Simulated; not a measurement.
Two isomers of CH5BFNSi: A = `FC1NB[SiH2]1`, B = `C[Si]1(F)BN1`.

Program: an electronic-structure code. Geometries: PBE0-D4/def2-TZVP. ΔE: electronic, gas phase. CCSD(T)/CBS adds triple-zeta CCSD(T) − MP2 to the extrapolated MP2 energy (def2 sets, frozen cores). Functionals use def2-TZVPP. B3LYP here is the variant with VWN-RPA as its local correlation; programs differ in this. Close contacts that the SMILES don't draw, and that count in the energies: Si···N 2.41 Å in `FC1NB[SiH2]1`.

Problem. Which is lower in electronic energy at CCSD(T)/CBS, and by how much? (Estimate.)

Solution. The program gave: B, by 63.5 kcal/mol.

Problem. Give E(B) − E(A) in kcal/mol with PBE0-D4, r2SCAN-D4, B2PLYP, HF/def2-TZVPP, ωB97M-V, CCSD(T)/def2-TZVPP, B3LYP. (An estimate is asked.)

Solution. Computed: PBE0-D4 -59.6, r2SCAN-D4 -63.5, B2PLYP -63.2, HF/def2-TZVPP -61.9, ωB97M-V -62.3, CCSD(T)/def2-TZVPP -62.0, B3LYP -61.5. None reverses the order clearly.

Largest T1 diagnostic: 0.014.

From PBE to PBE0 (25 % exact exchange), in def2-TZVPP and without D4, E(B) − E(A) moves by −1.4 kcal/mol.

Wall-clock times of runs on species here (10 atoms): PBE0-D4/def2-TZVPP single point (2 runs), 0.85 to 2.2 s each; CCSD(T)/def2-TZVPP single point (2 runs), 26 to 90 s each. They ran on 4 threads of AMD EPYC 9R45 or Arm Neoverse V1. The hosts were shared, and the program was a development build.
